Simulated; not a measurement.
Reactions of CH₆AlB, SMILES `[BH2][AlH][CH3]`.

Computed with an electronic-structure code on PBE0-D4/def2-TZVP structures; ΔE is electronic, products minus reactants. CCSD(T)/CBS is the MP2 limit (def2-TZVPP, def2-QZVPP) plus CCSD(T) − MP2 in def2-TZVPP, frozen cores. This one scheme is used for every species, atoms too. Open shells (•) are unrestricted, without spin–orbit coupling. Spin–orbit coupling would lower the free atoms: a little for Al, B, C. For Br outer-core shells are correlated without core-valence functions, so the limit isn't a true one: a few kJ/mol of doubt a bond, and 10 to 20 or more in all where bonds break to atoms. Scalar relativity is left out up to krypton. One conformer a species, not always the lowest. Close contacts that the SMILES don't draw, and that count in the energies: S···Al 2.54 Å in `[AlH2][O]CS`.

Question: Order these by ΔE at CCSD(T)/CBS, lowest first. (Estimate.)
A. `[BH2][AlH][CH3]` → Al• + B• + C• + 6 H•
B. `[BH2][AlH][CH3]` + `O=C(O)O[SiH3]` → `[BH2][AlH][O][SiH3]` + `CC(=O)O`
C. `[BH2][AlH][CH3]` + `CB(O)Br` → `COB(C)Br` + `[BH2][AlH2]`
D. `[BH2][AlH][CH3]` + `BO[SiH](O)F` → `B[O][AlH][CH3]` + `B[SiH](O)F`
E. `[BH2][AlH][CH3]` + `[AlH2][O]CS` → `[BH2][Al]([CH3])[O][AlH2]` + CH₃SH
F. `[BH2][AlH][CH3]` + `[SiH3]CC[SiH3]` → `[CH3][AlH][SiH3]` + `BCC[SiH3]`
G. `[BH2][AlH][CH3]` + `CC[Si]N` → `CC[BH][AlH][CH3]` + `N[SiH]`
H. `[BH2][AlH][CH3]` + `C#C` → `C#[C][AlH][CH3]` + BH₃

Answer: E (-234.3 kJ/mol), B (-158.6 kJ/mol), H (-95.1 kJ/mol), F (-44.2 kJ/mol), D (-34.5 kJ/mol), G (-0.3 kJ/mol), C (+95.3 kJ/mol), A (+2844.8 kJ/mol).

Largest T1 diagnostic: 0.018, for Al•.

Wall times of runs on species here (4 to 15 atoms): PBE0-D4/def2-TZVPP single point (22 runs), 0.35 to 5.5 s each; PBE0-D4/def2-TZVP relaxation (22 runs), 2 s to 3.2 min each; MP2/def2-QZVPP single point (16 runs), 8.5 to 47 s each; PBE0-D4/def2-TZVP vibrational analysis (19 runs), 3.5 s to 5.1 min each. They ran on 2 to 4 threads of various AMD EPYC, Arm Neoverse and Intel Xeon processors (where recorded). Some hosts were shared, and the program was a development build.
